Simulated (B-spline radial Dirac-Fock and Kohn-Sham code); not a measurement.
How the levels of hassium move as electrons are removed

These are calculated numbers from a radial B-spline solver; the model is ΔSCF Dirac-Fock with Breit, self-energy and vacuum polarisation, finite nucleus, configuration average. Each ion is free and in its tabulated ground configuration. Electron correlation is not included.

Reference: Hs, [Rn] 5f14 6d6 7s2, with 3s 9301.7 eV, 4p3/2 1809.3 eV, 4d5/2 1347.4 eV, 4f5/2 870.2 eV, 6p3/2 47.90 eV, Kα1 (K-L3) 148041.2 eV, Kβ1 (K-M3) 166330.9 eV, Lα1 (L3-M5) 19408.3 eV. Shifts from it, in eV (a dash: the subshell is empty, belongs to an open shell averaged over j, or its hole state is left out as unreliable):

```tsv
ion	configuration	3s	4p3/2	4d5/2	4f5/2	6p3/2	Kα1	Kβ1	Lα1
Hs⁺	[Rn] 5f14 6d5 7s2	+11.2	+11.1	+11.1	+11.1	+10.4	-0.07	-0.03	+0.04
Hs²⁺	[Rn] 5f14 6d5 7s1	+21.0	+21.0	+21.0	+21.0	+20.0	0.00	+0.05	+0.05
Hs³⁺	[Rn] 5f14 6d4 7s1	+34.4	+34.4	+34.3	+34.3	+32.1	-0.07	+0.06	+0.13
Hs⁴⁺	[Rn] 5f14 6d4	+45.9	+45.8	+45.8	+45.8	+43.1	+0.10	+0.28	+0.17
Hs⁵⁺	[Rn] 5f14 6d3	+61.1	+60.9	+60.9	+60.9	+56.5	+0.05	+0.35	+0.28
Hs⁶⁺	[Rn] 5f14 6d2	?	?	?	?	?	?	?	?
Hs⁷⁺	[Rn] 5f14 6d1	+93.9	+93.5	+93.4	+93.5	+85.1	-0.05	+0.57	+0.59
```

**Question.** Give the missing shifts for Hs⁶⁺.

**Answer.** 3s +77.1, 4p3/2 +76.8, 4d5/2 +76.8, 4f5/2 +76.8, 6p3/2 +70.6, Kα1 0.00, Kβ1 +0.44, Lα1 +0.42 (eV).

Over this range M1 (3s) moves by +93.9 eV and Kα1 by -0.1 eV: a line is a difference of two levels that shift in the same direction.
